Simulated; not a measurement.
The numbers below are computed, except where a source is named.
All-electron atom: Cf+ in [Rn] 5f10 7s1 (the NIST ground configuration).

Code: a radial shooting solver on a logarithmic mesh with Libxc functionals. Model: scalar-relativistic Kohn-Sham, LDA (Slater exchange, Perdew-Wang correlation), spin-polarised, spherical densities, finite nucleus; open shells are filled with parallel spins first (spin-orbit coupling, left out, can overturn this in heavy ions); Fermi nuclear charge, rms radius 5.84 fm (estimated from 0.836 A^(1/3) + 0.57 fm).

Energy parts (eV):
part                       energy
total                  -895170.85
kinetic                1081671.93
electron-nucleus      -2292654.70
Hartree                 329801.14
exchange-correlation    -13989.21

Orbitals (lengths in bohr, moments of r in powers of bohr):
orbital,occ.,eigenvalue (eV),<1/r>
1s up,1,-135394.8,137.9
1s down,1,-135394.8,137.9
2s up,1,-25956.60,32.56
2s down,1,-25956.56,32.56
2p up,3,-21069.91,26.20
2p down,3,-21069.87,26.20
3s up,1,-6688.957,11.93
3s down,1,-6688.461,11.93
3p up,3,-5352.063,10.16
3p down,3,-5351.545,10.16
3d up,5,-4299.320,9.354
3d down,5,-4298.896,9.354
4s up,1,-1768.898,5.228
4s down,1,-1768.528,5.227
4p up,3,-1333.131,4.518
4p down,3,-1332.786,4.518
4d up,5,-932.7107,4.078
4d down,5,-932.3306,4.079
4f up,7,-522.3431,3.741
4f down,7,-521.8183,3.741
5s up,1,-408.7989,2.411
5s down,1,-407.2307,2.415
5p up,3,-269.6421,2.056
5p down,3,-267.7069,2.060
5d up,5,-134.0632,1.722
5d down,5,-131.8442,1.725
6s up,1,-63.9187,1.021
6s down,1,-61.9179,1.015
6p up,3,-31.7124,0.7841
6p down,3,-30.1802,0.7765
5f up,7,-11.8133,1.141
7s up,1,-10.0041,0.3547
5f down,3,-9.6828,1.128
7s down,0,-9.0539,0.3482

The highest occupied level is 5f down at -9.683 eV. Spin moment in Bohr magnetons: 5. The electron density at the nucleus is 1.144e+07 e/bohr^3 (large components only). Summed over all electrons, <r^2> = 68.63 bohr^2, which gives a Langevin (diamagnetic) susceptibility term of -54.4 x 10^-6 cm^3/mol.

Timing: the run behind this took 0.37 s of wall time on one thread (processor not recorded).
